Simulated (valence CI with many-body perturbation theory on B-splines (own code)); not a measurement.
Fr⁸⁰⁺: what the settings do

Calculated by valence CI with perturbative core correlation (CI+MBPT): five valence electrons over a frozen Dirac-Fock core [He], radial functions for each j: 6 s, 6 p, 5 d, 3 f, 1 g, with the one-electron correlation potential Σ1, the two-electron term Σ2, the three-electron term Σ3, Breit, model QED; selected CI, second order for the rest, scaled by the run's own slope (own B-spline code, finite nucleus).

The last digits are not significant, and no measured levels were compared; by estimate large intervals hold to a few tenths of a per cent, small ones and those within an open d or f shell to about a per cent. Among the levels kept, up to 1800 cm⁻¹ of a level comes from second order outside the variational space, and about a tenth of that is noise between levels of different J, which matters for small intervals.

The reference run has the lowest level (2s^2 2p1/2^2 2p3/2) J=3/2 and an ionisation energy of 23576.2 eV. Its largest variational space holds 10000 state functions.

Levels are named by their leading jj configuration (3d3/2^4 stands for four electrons in 3d with j = 3/2), which in mixed levels can hold well under half, so a name can repeat and another be missing. Letters in brackets count levels of one name in rising energy.

Changed runs:
A. scale of Σ1 1 → 0
B. shift of the energy in Σ1 (hartree) 0 → -60.208
C. selection threshold (hartree) 2e-08 → 1e-05
D. factor on the speed of light 1 → 1.1 (bad on purpose)

Excitation energies of the reference run in × 10³ cm⁻¹, and shifts in cm⁻¹:

| Level | Reference | A | B | C | D |
| --- | --- | --- | --- | --- | --- |
| (2s^2 2p1/2 2p3/2^2) J=3/2 | 24171 | -2925 | -28 | -9.1 | -5357334 |
| (2s^2 2p1/2 2p3/2^2) J=5/2 | 24350 | -2924 | -28 | -15 | -5331062 |
| (2s^2 2p1/2 2p3/2^2) J=1/2 | 24917 | -2934 | -28 | -7.8 | -5367940 |
| (2s 2p1/2^2 2p3/2^2) J=5/2 | 27824 | +801 | -1.7 | -11 | -5591847 |
| (2s 2p1/2^2 2p3/2^2) J=1/2 | 28909 | +788 | -1.8 | -7.9 | -5633426 |
| (2s 2p1/2^2 2p3/2^2) J=3/2 | 28918 | +796 | -1.8 | -10 | -5634018 |
| (2s^2 2p3/2^3) J=3/2 | 49166 | -5838 | -55 | -2.0 | -10761584 |
| (2s 2p1/2 2p3/2^3) J=3/2 [a] | 52297 | -2131 | -29 | -2.7 | -10975136 |
| (2s 2p1/2 2p3/2^3) J=5/2 | 52648 | -2125 | -29 | -15 | -10948859 |
| (2s 2p1/2 2p3/2^3) J=1/2 | 53368 | -2131 | -29 | -7.9 | -11006928 |
| (2s 2p1/2 2p3/2^3) J=3/2 [b] | 53410 | -2129 | -29 | -4.7 | -10987235 |
| (2p1/2^2 2p3/2^3) J=3/2 | 57440 | +1546 | -3.8 | -7.6 | -11242921 |
| Ionisation energy (eV) | 23576.2 | -0.3 | -0.0038 | +0.0002 | -71.0 |

Time and hardware: 4 timed runs behind this took 7.8 to 10 s of wall time each, on one thread of Intel Xeon Platinum 8375C (Ice Lake). The hosts were shared with other jobs, which can slow a run.
